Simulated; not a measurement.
The gradient vanishes at this geometry of SeCl2 (point group D∞h).

```xyz
3

Se     0.0000     0.0000     0.0000
Cl     0.0000     0.0000     2.2954
Cl     0.0000     0.0000    -2.2954
```
Charge 0, spin multiplicity 1.

Problem. A frequency calculation with PBE-D3(BJ)/def2-TZVP, restricted as run follows. What does it show?

Solution. First-order saddle, 179i cm⁻¹. Vibrational wavenumbers (cm⁻¹): 179i, 145, 301, 308. The two bends (179i and 145) would be degenerate in a cylindrically symmetric electronic state; their splitting shows that this restricted closed-shell solution breaks that symmetry, and the count of one imaginary mode holds for this solution only. The lowest imaginary mode moves mainly Cl2, Cl3, Se1. Stepping along it and relaxing lowers the energy by 161.6 kJ/mol: the bonds are kept, in a shape that is bent, 102° (that point against this one: Cl–Se 2.17 against 2.30 Å; sorted bond angles differing by up to 78°), and the point group is then C2v (minimum). The finite-difference Hessian keeps the D3 coordination weights fixed.
